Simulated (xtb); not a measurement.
xtb input (GFN2-xTB):

```bash
xtb mol.xyz --gfn 2 --ohess tight --chrg -1 --uhf 0
```
mol.xyz:
```
10

F     -1.64343798    -0.64257427     1.46311905
Si    -1.16916445    -0.32747865    -0.03608566
C      0.18003913     0.79348798    -0.36320951
Si     1.83863383     0.31443842    -0.54534835
H     -0.96558683    -1.66769794    -0.61492471
H     -2.49149580     0.21896486    -0.62113804
H     -0.07769456     1.87168879    -0.29205121
H      2.83114388     0.64323489     0.58733734
H      2.02301661    -1.17854286    -0.66155592
H      2.56951042     0.87684579    -1.72955088
```

Output:

```
           -------------------------------------------------
          |                Calculation Setup                |
           -------------------------------------------------

           -------------------------------------------------
          |                 G F N 2 - x T B                 |
           -------------------------------------------------

        Reference                      10.1021/acs.jctc.8b01176
      * Hamiltonian:
        H0-scaling (s, p, d)           1.850000    2.230000    2.230000
        zeta-weighting                 0.500000
      * Dispersion:
        s8                             2.700000
        a1                             0.520000
        a2                             5.000000
        s9                             5.000000
      * Repulsion:
        kExp                           1.500000    1.000000
        rExp                           1.000000
      * Coulomb:
        alpha                          2.000000
        third order                    shell-resolved
        anisotropic                    true
        a3                             3.000000
        a5                             4.000000
        cn-shift                       1.200000
        cn-exp                         4.000000
        max-rad                        5.000000

          ...................................................
          :                      SETUP                      :
          :.................................................:
          :  # basis functions                  34          :
          :  # atomic orbitals                  32          :
          :  # shells                           16          :
          :  # electrons                        26          :
          :  max. iterations                   250          :
          :  Hamiltonian                  GFN2-xTB          :
          :  restarted?                      false          :
          :  GBSA solvation                  false          :
          :  PC potential                    false          :
          :  electronic temp.          300.0000000     K    :
          :  accuracy                    1.0000000          :
          :  -> integral cutoff          0.2500000E+02      :
          :  -> integral neglect         0.1000000E-07      :
          :  -> SCF convergence          0.1000000E-05 Eh   :
          :  -> wf. convergence          0.1000000E-03 e    :
          :  Broyden damping             0.4000000          :
          :  net charge                         -1          :
          :  unpaired electrons                  0          :
          ...................................................

 iter      E             dE          RMSdq      gap      omega  full diag
   1    -13.5658940 -0.135659E+02  0.668E+00    4.41       0.0  T
   2    -13.6926499 -0.126756E+00  0.518E+00    3.17       1.0  T
   3    -13.7113754 -0.187255E-01  0.248E+00    4.01       1.0  T
   4    -13.7134891 -0.211365E-02  0.167E+00    3.67       1.0  T
   5    -13.7156475 -0.215843E-02  0.568E-01    3.88       1.0  T
   6    -13.7156027  0.447542E-04  0.201E-01    3.87       1.0  T
[...]
     2  14 Si       3   6 C                                       1.8115541
     3   6 C        4  14 Si                                      1.8206223 (max)
     2  14 Si       5   1 H                                       1.4812632
     2  14 Si       6   1 H                                       1.4860419
     3   6 C        7   1 H                                       1.0925322 (min)
     4  14 Si       8   1 H                                       1.5123755
     4  14 Si       9   1 H                                       1.4913270
     4  14 Si      10   1 H                                       1.4997549

 * 3 distinct bonds (by element types)

   Z      Z             #   av. dist./Å        max./Å        min./Å
   1 H    6 C           1     1.0925322     1.0925322     1.0925322
   1 H   14 Si          5     1.4941525     1.5123755     1.4812632
   6 C   14 Si          2     1.8160882     1.8206223     1.8115541

           -------------------------------------------------
          |               Frequency Printout                |
           -------------------------------------------------
 projected vibrational frequencies (cm⁻¹)
eigval :       -0.00    -0.00     0.00     0.00     0.00     0.00
eigval :       59.75   109.53   167.72   226.55   398.61   483.20
eigval :      537.76   547.43   608.31   702.66   768.43   793.73
eigval :      811.28   843.65   909.41   912.07  1023.04  1196.90
eigval :     1766.09  1886.93  1957.44  1990.96  2058.68  2893.81
 reduced masses (amu)
   1: 20.59   2: 19.51   3: 20.21   4: 22.46   5: 21.86   6: 20.00   7: 15.28   8:  6.70
   9: 11.76  10: 17.67  11:  3.74  12:  7.95  13:  3.95  14: 11.45  15: 18.49  16:  2.41
  17:  8.14  18:  2.31  19:  2.36  20:  5.70  21:  2.99  22:  6.05  23:  9.15  24:  8.25
  25:  1.86  26:  1.84  27:  1.57  28:  2.01  29:  1.60  30:  1.81
 IR intensities (km·mol⁻¹)
   1:  1.48   2:  4.20   3:  4.77   4: 10.20   5:  8.29   6:  3.34   7:  0.51   8:  1.87
   9:  0.22  10: 25.91  11: 35.60  12: 59.17  13:122.71  14:138.94  15:174.86  16: 25.67
  17: 12.73  18:130.52  19:438.51  20:462.03  21:315.84  22:393.55  23:201.49  24:282.22
  25:792.71  26:771.62  27:342.04  28:887.09  29:488.05  30:137.62
 Raman intensities (Ä⁴*amu⁻¹)
   1:  0.00   2:  0.00   3:  0.00   4:  0.00   5:  0.00   6:  0.00   7:  0.00   8:  0.00
   9:  0.00  10:  0.00  11:  0.00  12:  0.00  13:  0.00  14:  0.00  15:  0.00  16:  0.00
  17:  0.00  18:  0.00  19:  0.00  20:  0.00  21:  0.00  22:  0.00  23:  0.00  24:  0.00
  25:  0.00  26:  0.00  27:  0.00  28:  0.00  29:  0.00  30:  0.00
 output can be read by thermo (or use thermo option).
 writing <g98.out> molden fake output.
 recommended (thermochemical) frequency scaling factor: 1.0
           -------------------------------------------------
          |             Thermodynamic Functions             |
           -------------------------------------------------

c1  symmetry found (for desy threshold:  0.10E+00) used in thermo

          ...................................................
          :                      SETUP                      :
          :.................................................:
          :  # frequencies                          24      :
          :  # imaginary freq.                       0      :
          :  linear?                             false      :
          :  only rotor calc.                    false      :
          :  symmetry                               c1      :
          :  rotational number                       1      :
          :  scaling factor                  1.0000000      :
          :  rotor cutoff                   50.0000000 cm⁻¹ :
          :  imag. cutoff                  -20.0000000 cm⁻¹ :
          :.................................................:

    mode    ω/cm⁻¹     T·S(HO)/kcal·mol⁻¹    T·S(FR)/kcal·mol⁻¹   T·S(vib)
Note: The following floating-point exceptions are signalling: IEEE_UNDERFLOW_FLAG IEEE_DENORMAL
normal termination of xtb
   ------------------------------------------------------------------------
       1     59.75    -1.33140 ( 67.09%)    -1.00338 ( 32.91%)    -1.22345
       2    109.53    -0.97713 ( 95.84%)    -0.82403 (  4.16%)    -0.97076
       3    167.72    -0.73372 ( 99.22%)    -0.69787 (  0.78%)    -0.73344
       4    226.55    -0.56830 ( 99.76%)    -0.60883 (  0.24%)    -0.56839
   ------------------------------------------------------------------------

   temp. (K)  partition function   enthalpy   heat capacity  entropy
                                   cal/mol     cal/K/mol   cal/K/mol   J/K/mol
 298.15  VIB   49.0                 2721.512     18.331     16.479
         ROT  0.149E+06              888.752      2.981     26.649
         INT  0.729E+07             3610.264     21.312     43.128
         TR   0.871E+27             1481.254      4.968     39.491
         TOT                        5091.5183    26.2800    82.6193   345.6791

       T/K    H(0)-H(T)+PV         H(T)/Eh          T*S/Eh         G(T)/Eh
   ------------------------------------------------------------------------
    298.15    0.811385E-02    0.620015E-01    0.392551E-01    0.227464E-01
   ------------------------------------------------------------------------

         :::::::::::::::::::::::::::::::::::::::::::::::::::::
         ::                  THERMODYNAMIC                  ::
         :::::::::::::::::::::::::::::::::::::::::::::::::::::
         :: total free energy         -13.582383061778 Eh   ::
         ::.................................................::
         :: total energy              -13.605129470252 Eh   ::
         :: zero point energy           0.053887644970 Eh   ::
         :: G(RRHO) w/o ZPVE           -0.031141236496 Eh   ::
         :: G(RRHO) contrib.            0.022746408474 Eh   ::
         :::::::::::::::::::::::::::::::::::::::::::::::::::::

optimized geometry written to: xtbopt.xyz

           -------------------------------------------------
          | TOTAL ENERGY              -13.605129470252 Eh   |
          | TOTAL ENTHALPY            -13.543127974443 Eh   |
          | TOTAL FREE ENERGY         -13.582383061778 Eh   |
          | GRADIENT NORM               0.000597539818 Eh/α |
          | HOMO-LUMO GAP               3.712845793155 eV   |
           -------------------------------------------------

------------------------------------------------------------------------
------------------------------------------------------------------------
 total:
 SCF:
 ANC optimizer:
 analytical hessian:
```

It need not be the lowest isomer of its formula. Whether it binds its extra electron was not tested at this geometry.
